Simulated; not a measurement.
**Worked example: the interaction energy**

The pair of C3H9N (SMILES CN(C)C, atoms 1–13) and C3H9Al (SMILES C[Al](C)C, atoms 14–26), both closed shells, in one local arrangement (a lower one may exist), relaxed at PBE0-D4/def2-TZVP:

C1  (-1.215, -0.744, -1.468)
N2  (-0.051, 0.028, -1.020)
C3  (-0.184, 1.420, -1.460)
C4  (1.172, -0.553, -1.582)
H5  (-1.128, -1.770, -1.111)
H6  (-2.122, -0.304, -1.055)
H7  (-1.278, -0.747, -2.562)
H8  (-1.077, 1.857, -1.014)
H9  (-0.262, 1.474, -2.552)
H10  (0.685, 1.988, -1.131)
H11  (1.263, -1.589, -1.259)
H12  (2.037, 0.004, -1.221)
H13  (1.150, -0.514, -2.678)
C14  (-1.758, 0.577, 1.604)
Al15  (0.054, -0.029, 1.071)
C16  (1.529, 1.240, 1.457)
C17  (0.455, -1.940, 1.423)
H18  (-2.056, 1.546, 1.186)
H19  (-1.779, 0.705, 2.694)
H20  (-2.553, -0.140, 1.370)
H21  (1.280, 2.286, 1.245)
H22  (2.470, 1.016, 0.940)
H23  (1.760, 1.195, 2.528)
H24  (-0.257, -2.645, 0.978)
H25  (0.408, -2.115, 2.505)
H26  (1.459, -2.247, 1.111)
(Å)

Both fragments are computed in the basis of the whole pair.

Program: an electronic-structure code. Basis: def2-TZVPPD and def2-QZVPPD. Cores are frozen in the correlated methods.

Energies in eV:

| quantity | pair | first fragment | second fragment |
| --- | --- | --- | --- |
| Hartree–Fock, triple zeta (X = 3) | -14536.30586 | -4716.77011 | -9818.39101 |
| Hartree–Fock, quadruple zeta (X = 4) | -14536.86827 | -4716.98785 | -9818.72870 |
| MP2 correlation, X = 3 | -38.17308 | -20.62250 | -17.11992 |
| MP2 correlation, X = 4 | -40.40295 | -21.82511 | -18.11192 |
| CCSD(T) correlation, X = 3 | -42.25846 | -22.66415 | -19.20059 |

**Question.** Work out the interaction energy at the basis limit: extrapolate Hartree–Fock as E(X) = E∞ + A exp(−7.88 √X) and the MP2 correlation as E(X) = E∞ + B X^−2.97 (the exponents that Neese and Valeev fitted for def2-TZVPP and QZVPP, reused here for the diffuse sets), then add CCSD(T) − MP2 in triple zeta.

**Answer.** Each step is linear, so take the differences first (pair − first fragment − second fragment): Hartree–Fock -1.14474 (X = 3) and -1.15172 (X = 4); MP2 correlation -0.43066 and -0.46592; CCSD(T) correlation -0.39372.
Two points give E∞ = E(4) + w [E(4) − E(3)], with w = 1/(exp(7.88 (2 − √3)) − 1) = 0.1377 for Hartree–Fock and w = 1/((4/3)^2.97 − 1) = 0.7407 for the correlation.
Hartree–Fock: -1.15172 + 0.1377 × (-0.00698) = -1.1527 eV.
MP2 correlation: -0.46592 + 0.7407 × (-0.03526) = -0.4920 eV.
CCSD(T) − MP2: -0.39372 − (-0.43066) = 0.0369 eV.
Sum: -1.1527 + (-0.4920) + 0.0369 = -1.6078 eV, or -37.08 kcal/mol. Plain CCSD(T) in triple zeta gives -1.5385 eV, so the larger basis shifts the result by -0.0693 eV.

No T1 diagnostic of these runs exceeds 0.010.

For scale, one of the runs: CCSD(T)/def2-TZVPPD, 613 basis functions, launched by `dft run in.yaml --threads 11 --pin off --events-out ev --progress --plain --max-ram 174080MiB --backend cuda --devices 0, --max-vram 75GiB`. The run took 42 s on 11 CPU threads of an AMD EPYC 7R13 and one NVIDIA H100 (shared host), with 1.8 GiB of host memory at its peak.
